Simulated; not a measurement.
Harmonic frequencies (cm⁻¹) at PBE0-D4/def2-TZVP from the program: 89, 163, 183, 256, 287, 299, 355, 384, 407, 436, 456, 470, 517, 567, 582, 668, 708, 744, 842, 865, 918, 938, 954, 1145, 1207, 1460, 1838, 1935, 1957, 2188, 2190, 2206, 2230.

Each molecule was computed in one conformer, which needn't be the lowest.

Q: Which molecule is it?
A. `P[SiH2]CCl`
B. `N#C[Si](N)(N)Cl`
C. `[SiH2]1[SiH2][SnH2]1`
D. `[AlH2][SiH2][O][AlH][SiH3]`

A: D.

Wall-clock times of runs on species here: PBE0-D4/def2-TZVP vibrational analysis (4 runs), 1.7 to 5 min each. They ran on 2 to 4 threads of AMD EPYC 7B13 or Arm Neoverse V1 (where recorded). Some shared hosts; development build.
